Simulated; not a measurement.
The numbers below are computed, except where a source is named.
The seaborgium ion Sg10+, configuration [Rn] 5f10. Level of theory: non-relativistic Kohn-Sham, LDA (Slater exchange, Perdew-Wang correlation), spin-unpolarised, spherical densities, point nucleus; relativity is left out, which matters for an element this heavy (a radial shooting solver on a logarithmic mesh with Libxc functionals).

Unscreened Slater integrals over Kohn-Sham orbitals (hartree).

integral      value
F0(6p,6p)   0.70529
F2(6p,6p)   0.39140
F0(6p,6s)   0.72536
G1(6p,6s)   0.50860
F0(6p,5f)   0.82961
F2(6p,5f)   0.32389
G2(6p,5f)   0.12717
G4(6p,5f)   0.10837
F0(6p,5d)   0.85159
F2(6p,5d)   0.29101
G1(6p,5d)  0.072983
G3(6p,5d)  0.075128
F0(6s,6s)   0.74804
F0(6s,5f)   0.86873
G3(6s,5f)   0.14026
F0(6s,5d)   0.89392
G2(6s,5d)  0.091473
F0(5f,5f)    1.1908
F2(5f,5f)   0.61323
F4(5f,5f)   0.41111
F6(5f,5f)   0.30642
F0(5f,5d)    1.2712
F2(5f,5d)   0.65394
F4(5f,5d)   0.44002
G1(5f,5d)   0.81257
G3(5f,5d)   0.51431
G5(5f,5d)   0.37185
F0(5d,5d)    1.3720
F2(5d,5d)   0.72722
F4(5d,5d)   0.49926

Derived for the open shells (J is the average intra-shell exchange parameter used in DFT+U). 5f: F4/F2 = 0.670, F6/F2 = 0.500, J = (286 F2 + 195 F4 + 250 F6)/6435 = 0.05162 hartree.

The run behind this needed 0.12 s on one thread (processor not recorded).
